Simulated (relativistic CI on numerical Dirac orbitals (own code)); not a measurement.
Radial Dirac CI calculation of Db3+: levels, rates and radial parameters.

Command:

```sh
python run_levels.py task.json out
```

Input:

```
atom Db  Z=105  charge=3  electrons=102
nucleus A=268  rms_radius_fm=5.9599
hamiltonian dirac-coulomb  breit=on  qed=on  c_scale=1
orbitals kli  potential=per-configuration
slater_scale 0.85
correlation p86
mixing on
configurations
  [Rn] 5f14 6d2
  [Rn] 5f14 7s2
  [Rn] 5f14 6d 7p
  [Rn] 5f14 7s 7p
  [Rn] 5f14 6d 6f
  [Rn] 5f14 6d 8s
  [Rn] 5f14 6d 7d
  [Rn] 5f14 7s 8s
  [Rn] 5f14 6f2
  [Rn] 5f14 6d 8p
  [Rn] 5f14 7p2
  [Rn] 5f14 6f 7s
  [Rn] 5f14 6d 9s
  [Rn] 5f14 6d 8d
  [Rn] 5f14 6d 7f
  [Rn] 5f14 6d 9p
  [Rn] 5f12 6d4
  [Rn] 5f14 5g2
  [Rn] 5f13 6d3
  [Rn] 5f14 5g 6d
end
```

Hardware: one thread of Neoverse-V1, on a shared host. Rates were computed among at most 60 levels.

Q: How large is the problem, and how long does it take?

A: 2383 determinants at the lowest M give 2383 levels; 203 SCF iterations in all; about 8.4 s of CPU and 0.19 GiB at the peak.
